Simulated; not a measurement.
Reactions of `[SiH3]O[SiH2]BS`.

Isolated molecules relaxed with PBE0-D4/def2-TZVP; ΔE leaves out vibrations. CBS: MP2 limit from def2 TZ/QZ plus the TZ coupled-cluster correction, frozen cores. This one scheme is used for every species. DFT in def2-TZVPP. For Br outer-core shells are correlated without core-valence functions, which leaves a few kJ/mol of doubt a bond. Scalar relativity is left out up to krypton. One conformer a species, not always the lowest.

```json
{"reaction": "`[SiH3]O[SiH2]BS` + H₂S → `[SiH3]O[SiH2]S` + `BS`", "MP2/CBS(def2) (kJ/mol)": "-85", "r2SCAN-D4 (kJ/mol)": "-76", "PBE-D4 (kJ/mol)": "-68"}
{"reaction": "`[SiH3]O[SiH2]BS` + CH₄ → `C[SiH2]O[SiH3]` + `BS`", "MP2/CBS(def2) (kJ/mol)": "-11", "r2SCAN-D4 (kJ/mol)": "-4", "PBE-D4 (kJ/mol)": "4"}
{"reaction": "`[SiH3]O[SiH2]BS` + `CSP` → `CS[SiH2]O[SiH3]` + `PBS`", "MP2/CBS(def2) (kJ/mol)": "-96", "r2SCAN-D4 (kJ/mol)": "-91", "PBE-D4 (kJ/mol)": "-84"}
{"reaction": "`[SiH3]O[SiH2]BS` + `C[SiH](F)[SiH3]` → `[SiH3]O[SiH2][SiH3]` + `C[SiH](F)BS`", "MP2/CBS(def2) (kJ/mol)": "9", "r2SCAN-D4 (kJ/mol)": "9", "PBE-D4 (kJ/mol)": "10"}
{"reaction": "`[SiH3]O[SiH2]BS` + `CCCO` → `C[SiH2]BS` + `OCCO[SiH3]`", "MP2/CBS(def2) (kJ/mol)": "152", "r2SCAN-D4 (kJ/mol)": "139", "PBE-D4 (kJ/mol)": "129"}
{"reaction": "`[SiH3]O[SiH2]BS` + CH₃OH → `COBS` + disiloxane", "MP2/CBS(def2) (kJ/mol)": "-136", "r2SCAN-D4 (kJ/mol)": "-131", "PBE-D4 (kJ/mol)": "-118"}
{"reaction": "`[SiH3]O[SiH2]BS` + `ClBBr` → `SBBCl` + `[SiH3]O[SiH2]Br`", "MP2/CBS(def2) (kJ/mol)": "-22", "r2SCAN-D4 (kJ/mol)": "-18", "PBE-D4 (kJ/mol)": "-11"}
{"reaction": "`[SiH3]O[SiH2]BS` + NH₃ → `NBS` + disiloxane", "MP2/CBS(def2) (kJ/mol)": "-122", "r2SCAN-D4 (kJ/mol)": "-116", "PBE-D4 (kJ/mol)": "-106"}
{"reaction": "`[SiH3]O[SiH2]BS` + `FCC1CO1` → `FC[SiH2]BS` + `[SiH3]OC1CO1`", "MP2/CBS(def2) (kJ/mol)": "171", "r2SCAN-D4 (kJ/mol)": "155", "PBE-D4 (kJ/mol)": "142"}
{"reaction": "`[SiH3]O[SiH2]BS` + `[CH3][Al]([Cl])[Br]` → `[SiH3]O[SiH2]Br` + `[CH3][Al]([Cl])[BH]S`", "MP2/CBS(def2) (kJ/mol)": "73", "r2SCAN-D4 (kJ/mol)": "77", "PBE-D4 (kJ/mol)": "72"}
```

Task: Give the CCSD(T)/CBS values in the same order. (Best estimate.)

Result: the program gave: -76, -8, -89, 8, 146, -130, -21, -115, 164, 72 kJ/mol.

Largest T1 diagnostic: 0.016, for `PBS`.

Wall times of runs on species here (3 to 13 atoms): PBE-D4/def2-TZVPP single point (28 runs), 0.2 to 10 s each on 2 to 4 threads; r2SCAN-D4/def2-TZVPP single point (28 runs), 0.45 to 13 s each on 2 to 4 threads; PBE0-D4/def2-TZVP relaxation (28 runs), 0.6 s to 3.6 min each on 2 to 4 threads, plus one NVIDIA H100 GPU for one of the runs; PBE0-D4/def2-TZVP vibrational analysis (24 runs), 1.7 s to 6.1 min each on 2 to 4 threads, plus one NVIDIA H100 GPU for one of the runs. They ran on various AMD EPYC, Arm Neoverse and Intel Xeon processors (where recorded). Some hosts and some GPUs were shared with other jobs. The program was a development build.
